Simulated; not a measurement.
A set of 12 reactions (hydrogenolysis), with CCSD(T)/CBS values in kJ/mol:

```tsv
reaction	ΔE
`[SiH3][CH2][AlH][Cl]` + H₂ → `C[SiH3]` + `[AlH2][Cl]`	-1.5
`S=COCS` + H₂ → `COC=S` + H₂S	-63.8
`[NH2][InH][NH2]` + H₂ → `[NH2][InH2]` + NH₃	-7.3
`[CH3][Al]([SH])[SH]` + H₂ → `[CH3][AlH][SH]` + H₂S	100.3
`O=C=N[SiH2]Cl` + H₂ → `O=C=N[SiH3]` + HCl	82.5
`O[SiH2][BH][GeH3]` + H₂ → `B[SiH2]O` + GeH₄	-13.9
`NB(N)F` + H₂ → `NBF` + NH₃	63.7
`C[CH2][In]([NH2])[Cl]` + H₂ → `[CH3][In]([NH2])[Cl]` + CH₄	-78.2
`[F][AlH][NH][SiH3]` + H₂ → `[AlH2][NH][SiH3]` + H–F	170.3
`ClB1[SiH2]S1` + H₂ → `B1[SiH2]S1` + HCl	55.2
`OC1C[SiH2]1` + H₂ → `C1C[SiH2]1` + H₂O	-122.2
`[NH2][SbH][SH]` + H₂ → `[SH][SbH2]` + NH₃	-27.1
```

Calculated with an electronic-structure code (gas phase, PBE0-D4/def2-TZVP geometries, no zero-point term in ΔE). CCSD(T)/CBS adds triple-zeta CCSD(T) − MP2 to the extrapolated MP2 energy (def2 sets, frozen cores). Small cases extrapolate CCSD(T) itself. Functionals use def2-TZVPP. B3LYP here is the variant with VWN-RPA as its local correlation; programs differ in this. Elements past krypton have def2 core potentials. For Ge, In, Sb outer-core shells are correlated without core-valence functions, which leaves a few kJ/mol of doubt a bond. Scalar relativity is left out up to krypton. Each species was taken in one conformer, which may not be the lowest.

**Question.** Give the mean, mean absolute and largest difference (level minus CCSD(T)/CBS, kJ/mol) for: PBE-D4, r2SCAN-D4, PBE0-D4, B3LYP-D4, ωB97X-V, ωB97M-V, B2PLYP, r2SCAN, PBE0, B3LYP, SCS-MP2/def2-TZVPP, CCSD(T)/def2-TZVPP, HF/def2-QZVPP, CCSD/CBS(def2). (Best estimate.)

**Answer.** Computed: 
```tsv
level	mean	mean absolute	largest
PBE-D4	2.2	4.8	13.2
r2SCAN-D4	2.9	4.8	9.9
PBE0-D4	-2.0	4.2	-13.3
B3LYP-D4	-1.1	4.1	-9.4
ωB97X-V	-3.0	4.5	-9.5
ωB97M-V	-2.0	3.8	-10.5
B2PLYP	-4.3	5.6	-11.0
r2SCAN	1.7	4.2	8.8
PBE0	-6.2	6.8	-16.2
B3LYP	-8.6	9.5	-14.9
SCS-MP2/def2-TZVPP	-1.9	2.9	-9.7
CCSD(T)/def2-TZVPP	-3.2	3.5	-6.3
HF/def2-QZVPP	-20.5	20.5	-37.7
CCSD/CBS(def2)	-4.4	4.4	-6.5
```

The largest T1 diagnostic in the set is 0.017, for `B1[SiH2]S1` (customary mark 0.02).

CCSD(T)/CBS is a level of theory with its own doubt, and the functionals carry their triple-zeta basis error, so these figures describe this set and don't rank the functionals.

Wall-clock times of runs on species here (2 to 12 atoms): PBE-D4/def2-TZVPP single point (33 runs), 0.1 to 18 s each on 2 to 4 threads, plus one NVIDIA H100 GPU for one of the runs; wB97X-V/def2-TZVPP single point (33 runs), 0.15 to 23 s each on 2 to 4 threads, plus one NVIDIA H100 GPU for one of the runs; CCSD(T)/def2-QZVPP single point (13 runs), 0.15 s to 2.8 min each on 2 to 4 threads, plus one NVIDIA H100 GPU for 3 of the runs; PBE0-D4/def2-TZVP vibrational analysis (30 runs), 0.15 s to 5.2 min each on 2 to 4 threads. They ran on various AMD EPYC, Arm Neoverse and Intel Xeon processors (where recorded). Some hosts and some GPUs were shared with other jobs. The program was a development build.
